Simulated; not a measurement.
Stepwise reaction of `N[SiH](N)F` with methanol, as a gas-phase model of exchange steps in deposition or etching. ΔE in kJ/mol.

Gas-phase electronic energies from the program, PBE0-D4/def2-TZVP geometries. CCSD(T)/CBS is the MP2 limit (def2-TZVPP, def2-QZVPP) plus CCSD(T) − MP2 in def2-TZVPP, frozen cores. This one scheme is used for every species. DFT in def2-TZVPP. B3LYP here is the variant with VWN-RPA as its local correlation; programs differ in this. Each species was taken in one conformer, which may not be the lowest.

```csv
step,reaction,PBE-D4,B3LYP-D4,ωB97M-V,CCSD(T)/CBS
1,`N[SiH](N)F` + CH₃OH → `CO[SiH](N)F` + NH₃,-39.8,-45.3,-43.7,-44.0
2,`CO[SiH](N)F` + CH₃OH → `CO[SiH](F)OC` + NH₃,-44.4,-50.3,-47.8,-49.2
```

(1) By hand: ΔE of the 2 steps together at CCSD(T)/CBS.

Answers

(1) (-44.0) + (-49.2) = -93.2 kJ/mol, or -46.6 kJ/mol a step.

In ΔE each step is lower than the one before. All are downhill at CCSD(T)/CBS. PBE-D4 differs from CCSD(T)/CBS by 4.2 to 4.8 kJ/mol a step. Isolated molecules leave out the surface, adducts and barriers. Largest T1 diagnostic: 0.011.

Wall-clock times of runs on species here: PBE0-D4/def2-TZVP vibrational analysis (4 runs), 7.5 s to 1.8 min each. They ran on 2 to 4 threads of AMD EPYC 7R13 (where recorded). Some shared hosts; development build.
